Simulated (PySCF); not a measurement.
**What settings do to a single point of Gd(CN)3**

The sound run of Gd(CN)3 (singlet in the valence; each metal's 4f electrons, 7 of them, lie in its core potential, out of spins and levels) uses PySCF 2.14.0, RKS PBE, Gd lcecp-1-SVP with ECP53, C def2-SVP, N def2-SVP; non-relativistic Hamiltonian with scalar-relativistic core potentials where named; density fitting; no spin-orbit coupling, grid (50, 194), threshold 1e-8 Eh and 55 cycles, at the relaxed geometry:

```xyz
7

Gd    0.0000    0.0000    0.0000
C     2.3705    0.0000    0.0000
N     3.5513    0.0000    0.0000
C    -1.1852    2.0529    0.0000
N    -1.7757    3.0755    0.0000
C    -1.1852   -2.0529    0.0000
N    -1.7757   -3.0755    0.0000
```

There Gd1 has a Mulliken charge of 1.23 e and the dipole about the centre of mass is 0.00 D. Each run below changes one thing and starts from free metal ions and neutral atoms unless it says otherwise; with 55 cycles, smearing, a level shift and second-order steps follow where DIIS fails, and their cycles count. Energy shifts count from the sound run. On f atoms grids over 110 angular points are at least (60, 302).

```
                                                       change    outcome  cycles  energy shift (eV)  largest force component (eV/Å)  charge on Gd1 (e)  dipole about the centre of mass (D)
                                              threshold 1e-05  converged       7             0.0001                            0.01               1.23                                 0.01
                                                grid (30, 86)  converged      10            -0.0137                            0.10               1.23                                 0.00
start from a density of up to 30 smeared cycles (not counted)  converged       8             0.0000                            0.01               1.23                                 0.00
```

Task: How does the run with this change end: N3 put 0.8 Å from Gd1, limit 83 cycles?

Result: outcome not converged, cycles 83.

Forces carry noise of the integration grid, about 0.01 to 0.03 eV/Å.

A frequency check found unstable modes (1, the lowest at -35 cm⁻¹), so the relaxed geometry is a saddle point, or these are noise. An lcecp potential fixes the number of 4f electrons, so in runs with it no electron can move into or out of that shell.

Timing: 6 timed runs behind this (inputs of 7 atoms; 1 unconverged or failed) lasted 4.8 to 26 s of wall time each (median 11 s), on 2 threads of Arm Neoverse V1. The hosts were shared with other jobs, which can slow a run.
